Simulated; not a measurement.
Results of a calculation; reference values are marked as such.
Species: Fm42+. Configuration: [Kr] 4d10 4f12.

Level of theory: scalar-relativistic Kohn-Sham, PBE, spin-unpolarised, spherical densities, point nucleus (a radial shooting solver on a logarithmic mesh with Libxc functionals).

Energy parts (eV):
total: -918473.02
kinetic: 1134118.10
electron-nucleus: -2277066.64
Hartree: 237712.53
exchange-correlation: -13237.01

Orbitals (lengths in bohr, moments of r in powers of bohr; r(max) is where P^2 peaks):
orbital  occ.  eigenvalue (eV)    r(max)
1s          2        -144605.9  0.006887
2s          2        -29220.73   0.04213
2p          6        -23736.26   0.03706
3s          2        -8710.006    0.1200
3p          6        -7215.046    0.1250
3d         10        -6103.114    0.1026
4s          2        -3384.575    0.2639
4p          6        -2885.490    0.2853
4d         10        -2454.651    0.2856
4f         12        -2032.470    0.2405

The highest occupied level is 4f at -2032.5 eV. For comparison, the ionisation energy in NIST's Atomic Spectra Database is 1940 eV (theoretical). In exact Kohn-Sham theory the highest level is minus the ionisation energy, but local and semilocal functionals leave it too shallow, through self-interaction and a potential that decays too fast; potentials with the right tail come closer. Summed over all electrons, <r^2> = 3.307 bohr^2, which gives a Langevin (diamagnetic) susceptibility term of -2.62 x 10^-6 cm^3/mol.

Beside tabulated values, note that spin-unpolarised runs miss the spin-polarisation part of the exchange energy of open shells, and scalar-relativistic runs lack spin-orbit coupling.

Timing: the calculation behind this needed 0.12 s of wall time on one thread (processor not recorded).
